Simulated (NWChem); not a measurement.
bifluoride (HF2 anion); SMILES of its parts F.[F-]

```xyz
3

F      0.0000     0.0000    -1.1503
H      0.0000     0.0000     0.0000
F      0.0000     0.0000     1.1503
```
Atoms are numbered in this order, from 1.

All runs: NWChem. Sets without diffuse functions describe the anion's extra electron poorly. Structure relaxed at the B3LYP/def2-SVPD level. The highest occupied level is positive in some or all of these runs, so the extra electron may be held by the finite basis. Total energies compare along this basis series because the functional is fixed.

```tsv
level	basis functions	energy (Ha)	highest occupied level (eV)	orbital gap (eV)
PBE/pcseg-1	33	-200.1023	0.77	9.60
PBE/aug-pcseg-1	55	-200.1568	-1.05	5.26
PBE/pcseg-2	74	-200.2630	-0.51	7.85
PBE/def2-SVP	33	-199.9508	1.54	10.21
```
